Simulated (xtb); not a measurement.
silane (H4Si), singlet, at a GFN2-xTB geometry, atoms displaced at random by about 0.06 Å a coordinate; GFN2-xTB run with xtb.

Starting point, a job that works:

Input for xtb:
```
$ xtb mol.xyz --gfn 2 --chrg 0 --uhf 0 --opt --json

# file mol.xyz
5

Si    -0.02409888    -0.00836963     0.05027064
H      0.92430359     0.76678827     0.86000307
H     -0.83824944    -0.80683863     0.72500832
H     -0.78865212     0.91945613    -0.88471470
H      0.88994204    -0.88305776    -0.78830249
```

It converges to -3.76389 Eh.

Edit:
```diff
-$ xtb mol.xyz --gfn 2 --chrg 0 --uhf 0 --opt --json
+$ xtb mol.xyz --gfn 3 --chrg 0 --uhf 0 --opt --json
```

Q: Predict the outcome of the edited job.

A: --gfn 3 names no method. The program accepts it and gives the same energy as the correct input, -3.76389 Eh, so here the slip does no harm.

Edit:
```diff
-$ xtb mol.xyz --gfn 2 --chrg 0 --uhf 0 --opt --json
+$ xtb mol.xyz --gfn 2 --chrg 0 --uhf 0 --opt --alpb aetone --json
```

Q: What does the program do after this edit?

A: The solvent name is misspelt. The program stops before any SCF cycle: `-1- solv_model_loadInternalParam: solvent: 'aetone' is not parametrized`.

Edit:
```diff
-$ xtb mol.xyz --gfn 2 --chrg 0 --uhf 0 --opt --json
+$ xtb mol.xyz --gfn 2 --chrg 0 --uhf 0 --opt --gnf2 --json
```

Q: What happens when this is run?

A: An option is misspelt. The program ignores the option; the run is otherwise unchanged.
